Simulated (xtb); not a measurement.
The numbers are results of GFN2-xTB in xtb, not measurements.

```
xtb start.xyz --ohess tight --gfn 2 --chrg 0 --uhf 0 --iterations 400

# start.xyz
5

Hf     0.000000     0.000000     0.000000
F     -0.825587    -0.883508    -1.897925
F     -1.064965    -0.894592     1.769140
F      2.200176    -0.450872     0.142269
F     -0.309617     2.228958    -0.013480
```

Output:

```
[...]
   1    -20.7901262 -0.207901E+02  0.413E-06    6.23       0.0  T
   2    -20.7901262  0.000000E+00  0.247E-06    6.23   18092.1  T
   3    -20.7901262  0.213163E-13  0.967E-07    6.23   46250.2  T

   *** convergence criteria satisfied after 3 iterations ***

         #    Occupation            Energy/Eh            Energy/eV
      -------------------------------------------------------------
         1        2.0000           -0.9463370             -25.7511
       ...           ...                  ...                  ...
        10        2.0000           -0.5497452             -14.9593
        11        2.0000           -0.5496786             -14.9575
        12        2.0000           -0.5496785             -14.9575
        13        2.0000           -0.5496782             -14.9575
        14        2.0000           -0.5477726             -14.9056
        15        2.0000           -0.5477724             -14.9056
        16        2.0000           -0.5477724             -14.9056 (HOMO)
        17                         -0.3188744              -8.6770 (LUMO)
        18                         -0.3188744              -8.6770
        19                         -0.2842249              -7.7342
        20                         -0.2842248              -7.7341
        21                         -0.2842247              -7.7341
       ...                                ...                  ...
        25                          0.1839682               5.0060
      -------------------------------------------------------------
                  HL-Gap            0.2288980 Eh            6.2286 eV
             Fermi-level           -0.4333234 Eh          -11.7913 eV


         :::::::::::::::::::::::::::::::::::::::::::::::::::::
         ::                     SUMMARY                     ::
         :::::::::::::::::::::::::::::::::::::::::::::::::::::
         :: total energy             -20.756173073711 Eh    ::
         :: gradient norm              0.000003039970 Eh/a0 ::
         :: HOMO-LUMO gap              6.228630503978 eV    ::
         ::.................................................::
         :: SCC energy               -20.790125696195 Eh    ::
         :: -> isotropic ES            0.030676393494 Eh    ::
         :: -> anisotropic ES         -0.000513685583 Eh    ::
         :: -> anisotropic XC         -0.000923958915 Eh    ::
         :: -> dispersion             -0.001832144402 Eh    ::
         :: repulsion energy           0.033952622484 Eh    ::
         :: add. restraining           0.000000000000 Eh    ::
         :: total charge               0.000000000000 e     ::
         :::::::::::::::::::::::::::::::::::::::::::::::::::::

           -------------------------------------------------
          |                Numerical Hessian                |
           -------------------------------------------------
step length          :   0.00500
SCC accuracy         :   0.30000
Hessian scale factor :   1.00000
frozen atoms in %    :   0.00000    0
RMS gradient         :   0.00000
estimated CPU  time      0.00 min
estimated wall time      0.00 min

writing file <hessian>.

 projected vibrational frequencies (cm⁻¹)
eigval :       -0.00    -0.00    -0.00     0.00     0.00     0.00
eigval :      120.19   120.23   120.23   131.31   131.33   481.37
eigval :      532.26   532.27   532.27
           -------------------------------------------------
          |                Property Printout                |
           -------------------------------------------------

    * Orbital Energies and Occupations

         #    Occupation            Energy/Eh            Energy/eV
      -------------------------------------------------------------
         1        2.0000           -0.9463370             -25.7511
       ...           ...                  ...                  ...
         4        2.0000           -0.8950159             -24.3546
         5        2.0000           -0.6031763             -16.4133
         6        2.0000           -0.5637576             -15.3406
         7        2.0000           -0.5637575             -15.3406
         8        2.0000           -0.5637574             -15.3406
         9        2.0000           -0.5497452             -14.9593
        10        2.0000           -0.5497452             -14.9593
        11        2.0000           -0.5496786             -14.9575
        12        2.0000           -0.5496785             -14.9575
        13        2.0000           -0.5496782             -14.9575
        14        2.0000           -0.5477725             -14.9056
        15        2.0000           -0.5477724             -14.9056
        16        2.0000           -0.5477724             -14.9056 (HOMO)
        17                         -0.3188744              -8.6770 (LUMO)
        18                         -0.3188744              -8.6770
        19                         -0.2842249              -7.7342
        20                         -0.2842248              -7.7341
        21                         -0.2842247              -7.7341
        22                          0.0617204               1.6795
        23                          0.1839660               5.0060
        24                          0.1839674               5.0060
        25                          0.1839682               5.0060
      -------------------------------------------------------------
                  HL-Gap            0.2288980 Eh            6.2286 eV
             Fermi-level           -0.4333234 Eh          -11.7913 eV

     #   Z          covCN         q      C6AA      α(0)
     1  72 Hf       2.551     1.340   180.966    31.763
     2   9 F        0.638    -0.335    12.759     4.215
     3   9 F        0.638    -0.335    12.759     4.215
     4   9 F        0.638    -0.335    12.759     4.215
     5   9 F        0.638    -0.335    12.759     4.215

 Mol. C6AA /au·bohr⁶  :        711.798372
 Mol. C8AA /au·bohr⁸  :      59269.817280
 Mol. α(0) /au        :         48.623446

Wiberg/Mayer (AO) data.
largest (>0.10) Wiberg bond orders for each atom

 ---------------------------------------------------------------------------
     #   Z sym  total        # sym  WBO       # sym  WBO       # sym  WBO
 ---------------------------------------------------------------------------
     1  72 Hf   3.775 --     5 F    0.944     2 F    0.944     3 F    0.944
                             4 F    0.944
     2   9 F    1.126 --     1 Hf   0.944
     3   9 F    1.126 --     1 Hf   0.944
     4   9 F    1.126 --     1 Hf   0.944
     5   9 F    1.126 --     1 Hf   0.944
 ---------------------------------------------------------------------------

Topologies differ in total number of bonds
Writing topology from bond orders to xtbtopo.mol

molecular dipole:
                 x           y           z       tot (Debye)
 q only:        0.000      -0.000       0.000
   full:        0.000      -0.000       0.000       0.000
molecular quadrupole (traceless):
                xx          xy          yy          xz          yz          zz
 q only:       -0.000      -0.000       0.000       0.000       0.000      -0.000
  q+dip:       -0.000      -0.000       0.000       0.000       0.000      -0.000
   full:       -0.000      -0.000       0.000       0.000       0.000      -0.000

           -------------------------------------------------
          |                Geometry Summary                 |
           -------------------------------------------------

      molecular mass/u    :      254.4785914
   center of mass at/Å    :        0.0000021      -0.0000043       0.0000012
  moments of inertia/u·Å² :        0.1680515E+03   0.1680516E+03   0.1680517E+03
rotational constants/cm⁻¹ :        0.1003123E+00   0.1003122E+00   0.1003122E+00

 * 4 selected distances

     #   Z          #   Z                                           value/Å
     1  72 Hf       2   9 F                                       1.8212873
     1  72 Hf       3   9 F                                       1.8212866
     1  72 Hf       4   9 F                                       1.8212860 (min)
     1  72 Hf       5   9 F                                       1.8212890 (max)

 * 1 distinct bonds (by element types)

   Z      Z             #   av. dist./Å        max./Å        min./Å
   9 F   72 Hf          4     1.8212872     1.8212890     1.8212860

           -------------------------------------------------
          |               Frequency Printout                |
           -------------------------------------------------
 projected vibrational frequencies (cm⁻¹)
eigval :       -0.00    -0.00    -0.00     0.00     0.00     0.00
eigval :      120.19   120.23   120.23   131.31   131.33   481.37
eigval :      532.26   532.27   532.27
 reduced masses (amu)
   1: 42.28   2: 70.16   3:108.80   4: 62.91   5:126.23   6: 39.19   7: 47.35   8: 47.35
   9: 47.35  10: 19.00  11: 19.00  12: 19.00  13: 38.28  14: 38.27  15: 38.27
 IR intensities (km·mol⁻¹)
   1:  0.00   2:  0.00   3:  0.00   4:  0.00   5:  0.00   6:  0.00   7: 50.47   8: 50.51
   9: 50.51  10:  0.00  11:  0.00  12:  0.00  13: 58.66  14: 58.66  15: 58.65
 Raman intensities (Ä⁴*amu⁻¹)
   1:  0.00   2:  0.00   3:  0.00   4:  0.00   5:  0.00   6:  0.00   7:  0.00   8:  0.00
   9:  0.00  10:  0.00  11:  0.00  12:  0.00  13:  0.00  14:  0.00  15:  0.00
 output can be read by thermo (or use thermo option).
 writing <g98.out> molden fake output.
 recommended (thermochemical) frequency scaling factor: 1.0
           -------------------------------------------------
Refinement of some symmetry elements was terminated before convergence was reached.
Some symmetry elements may remain unidentified.
Molecule has the following symmetry elements: 4*(C3) 3*(C2) 3*(S4) 6*(sigma)
It seems to be the Td point group
          |             Thermodynamic Functions             |
           -------------------------------------------------

td  symmetry found (for desy threshold:  0.10E+00) used in thermo

          ...................................................
          :                      SETUP                      :
          :.................................................:
          :  # frequencies                           9      :
          :  # imaginary freq.                       0      :
          :  linear?                             false      :
          :  only rotor calc.                    false      :
          :  symmetry                               td      :
          :  rotational number                      12      :
          :  scaling factor                  1.0000000      :
          :  rotor cutoff                   50.0000000 cm⁻¹ :
          :  imag. cutoff                  -20.0000000 cm⁻¹ :
          :.................................................:

    mode    ω/cm⁻¹     T·S(HO)/kcal·mol⁻¹    T·S(FR)/kcal·mol⁻¹   T·S(vib)
   ------------------------------------------------------------------------
       1    120.19    -0.92345 ( 97.09%)    -0.79648 (  2.91%)    -0.91976
       2    120.23    -0.92329 ( 97.10%)    -0.79640 (  2.90%)    -0.91961
       3    120.23    -0.92329 ( 97.10%)    -0.79639 (  2.90%)    -0.91960
       4    131.31    -0.87263 ( 97.94%)    -0.77030 (  2.06%)    -0.87052
       5    131.33    -0.87254 ( 97.94%)    -0.77025 (  2.06%)    -0.87043
   ------------------------------------------------------------------------

   temp. (K)  partition function   enthalpy   heat capacity  entropy
                                   cal/mol     cal/K/mol   cal/K/mol   J/K/mol
 298.15  VIB   75.0                 2688.922     14.349     17.546
         ROT  0.139E+05              888.752      2.981     21.934
         INT  0.104E+07             3577.674     17.330     39.480
         TR   0.393E+28             1481.254      4.968     42.483
         TOT                        5058.9282    22.2978    81.9634   342.9349

       T/K    H(0)-H(T)+PV         H(T)/Eh          T*S/Eh         G(T)/Eh
   ------------------------------------------------------------------------
    298.15    0.806192E-02    0.142163E-01    0.389435E-01   -0.247272E-01
   ------------------------------------------------------------------------

         :::::::::::::::::::::::::::::::::::::::::::::::::::::
         ::                  THERMODYNAMIC                  ::
         :::::::::::::::::::::::::::::::::::::::::::::::::::::
         :: total free energy         -20.780900268871 Eh   ::
         ::.................................................::
         :: total energy              -20.756173073711 Eh   ::
         :: zero point energy           0.006154349646 Eh   ::
         :: G(RRHO) w/o ZPVE           -0.030881544806 Eh   ::
         :: G(RRHO) contrib.           -0.024727195160 Eh   ::
         :::::::::::::::::::::::::::::::::::::::::::::::::::::

optimized geometry written to: xtbopt.xyz

           -------------------------------------------------
          | TOTAL ENERGY              -20.756173073711 Eh   |
          | TOTAL ENTHALPY            -20.741956808769 Eh   |
          | TOTAL FREE ENERGY         -20.780900268871 Eh   |
          | GRADIENT NORM               0.000003037345 Eh/α |
          | HOMO-LUMO GAP               6.228630930807 eV   |
           -------------------------------------------------

------------------------------------------------------------------------
```

Cost: very roughly 0.25 core-seconds.
